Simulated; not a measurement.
PBE against CCSD(T) for [BH]+. Each level is taken at its own relaxed geometries (where no basis is named, def2-TZVP; correlated levels with the program's default frozen cores; DFT functionals carry a dispersion term only where D3 is named; B3LYP without a tag has the VWN-RPA local term).

The structure compared is the lowest at CCSD(T) among those that both levels reach and that pass the checks made (modes over 15 cm⁻¹, clear bonding, no singlet with degenerate open orbitals and, where defined, T1 under 0.022 for singlets or 0.03 for open shells and <S²> within 0.1 of the pure value). Its geometry at CCSD(T):

```xyz
2

B      0.3310     0.1071    -0.4946
H     -0.3310    -0.1071     0.4946
```
Charge +1, spin multiplicity 2.

```csv
quantity,BLYP/6-31G*,B3LYP/6-31G*,PBE,r2SCAN,B3LYP (VWN5),PBE0,CCSD(T),PBE − CCSD(T)
mean B–H bond of the doublet (Å),1.216,1.206,1.218,1.206,1.205,1.208,1.209,+0.009
highest mode of the doublet (cm⁻¹),2508,2596,2455,2541,2535,2537,2514,-60
```

Open shells are unrestricted. CCSD(T) started from a stationary point reached with PBE0/def2-TZVP. Multiplicity 4 is left out (unconverged or unlike at the two levels, or too high above the lowest end found). The multiplicity alone is fixed; the levels may sit in different spatial states. 

CCSD(T) is a level with limits of its own, so these are differences from it and not errors. Differences are taken before rounding.
Like structures have the same bonds, angles within 12° and torsions within 30°; open shells and d-metal species must also agree within 0.045 Å and 12 % in the top mode, and such a diatomic may not be both longer by over 0.015 Å and stiffer by over 3 % at one level, to screen out the grossest mismatches of electronic state.
Bonds are judged by distance (1.2 times the sum of covalent radii, 1.32 for bridging hydrogen, 1.5 where pieces are held stiffly; atoms across a flat four-ring of two O, N, S or halogen bridges, and doubly bridged s-block atoms, are not joined).
